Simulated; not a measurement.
Reaction (redistribution): `FCO[SiH2]F` + `[OH][GeH]([F])[SiH3]` → `FCO[SiH2][SiH3]` + `[OH][GeH]([F])[F]`

Computed with an electronic-structure code on PBE0-D4/def2-TZVP structures; ΔE is electronic, products minus reactants. CBS: MP2 limit from def2 TZ/QZ plus the TZ coupled-cluster correction, frozen cores. Functionals use def2-TZVPP. For Ge outer-core shells are correlated without core-valence functions, which leaves a few kJ/mol of doubt a bond. Scalar relativity is left out up to krypton. Each species was taken in one conformer, which may not be the lowest.

```
             level  ΔE (kJ/mol)
           ωB97X-V         87.2
           ωB97M-V         93.9
               PBE         84.8
    MP2/def2-TZVPP         92.4
   CCSD/def2-TZVPP         91.3
CCSD(T)/def2-TZVPP         88.9
SCS-MP2/def2-QZVPP         95.9
    CCSD/CBS(def2)         98.4
```

(1) What does CCSD(T)/CBS give? (Estimate.)

Largest T1 diagnostic among the species: 0.013.

Answers

(1) Computed: +95.9 kJ/mol. The listed levels differ from it by -8.7, -2.0, -11.1, -3.5, -4.6, -7.0, 0.0, 2.5 kJ/mol.

In def2-TZVPP, CCSD(T) changes the Hartree–Fock value by −8.5 kJ/mol (the triples alone add −2.4 kJ/mol) and MP2 changes it by −4.9 kJ/mol. The D4 term adds −3.1 kJ/mol with B3LYP and −1.8 kJ/mol with PBE0; it sums over pairs of atoms, weighted by their polarisabilities, and B3LYP, whose exchange is more repulsive, gets the larger term.

B3LYP here is the variant with VWN-RPA as its local correlation; programs differ in this.

CCSD(T)/CBS has its own doubt, a few kJ/mol and more with outer-core shells, so smaller differences from it don't rank the levels.

Wall-clock times of runs on species here (6 to 12 atoms): PBE0-D4/def2-TZVPP single point (4 runs), 2.2 to 3.4 s each on 2 to 4 threads; CCSD(T)/def2-TZVPP single point (4 runs), 2.1 s to 3.6 min each on 2 to 4 threads, plus one NVIDIA H100 GPU for one of the runs. They ran on AMD EPYC 7R13 or Arm Neoverse V1. The hosts and some GPUs were shared with other jobs. The program was a development build.
